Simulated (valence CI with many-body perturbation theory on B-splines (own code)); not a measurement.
Ds⁸⁶⁺: what each term of the Hamiltonian does

Calculated by relativistic CI+MBPT: six valence electrons over a frozen Dirac-Fock core [Ar], radial functions for each j: 7 s, 7 p, 8 d, 6 f, 4 g, 1 h, with the one-electron correlation potential Σ1, the two-electron term Σ2, the three-electron term Σ3, Breit, model QED; selected CI, second order for the rest, scaled by the run's own slope (own B-spline code, finite nucleus).

The last digits are not significant, and no measured levels were compared; by estimate large intervals hold to a few tenths of a per cent, small ones and those within an open d or f shell to about a per cent. Among the levels kept, up to 420 cm⁻¹ of a level comes from second order outside the variational space, and about a tenth of that is noise between levels of different J, which matters for small intervals. The list stops below the first excitations out of the core. Only levels of the ground parity were solved; by the run's estimate the other parity begins above the list, which can be wrong where configurations are misplaced.

Each rung adds one term. CI alone is the Dirac-Coulomb CI over the frozen core; QED comes last and gives the full result, which names the levels. Energies are above (3d3/2^4 3d5/2^2) J=4 on the same rung, in eV.

Levels are named by their leading jj configuration (3d3/2^4 stands for four electrons in 3d with j = 3/2), which in mixed levels can hold well under half, so a name can repeat and another be missing.

| Level | CI alone |
| --- | --- |
| (3d3/2^4 3d5/2^2) J=2 | 13.22 |
| (3d3/2^4 3d5/2^2) J=0 | 46.61 |
| (3d3/2^3 3d5/2^3) J=4 | 445.84 |
| (3d3/2^3 3d5/2^3) J=3 | 445.38 |

Q: What do these energies become with core correlation, Breit and QED?

A: (3d3/2^4 3d5/2^2) J=2 15.56 (+2.341); (3d3/2^4 3d5/2^2) J=0 52.08 (+5.479); (3d3/2^3 3d5/2^3) J=4 442.00 (-3.834); (3d3/2^3 3d5/2^3) J=3 443.51 (-1.870).

Q: How does the ionisation energy move along the ladder, and which term matters most?

A: CI alone 12589, + Σ1 12591, + Σ2 12605, + Σ3 12605, + Breit 12596, + QED 12595 eV. The largest step is Σ2, 14 eV. NIST lists 12600 ± 240 eV (theoretical).

Timing: the run behind this took 4.2 min of wall time on one thread of Intel Xeon at 2.3 GHz. The host was shared, so the time is rough.
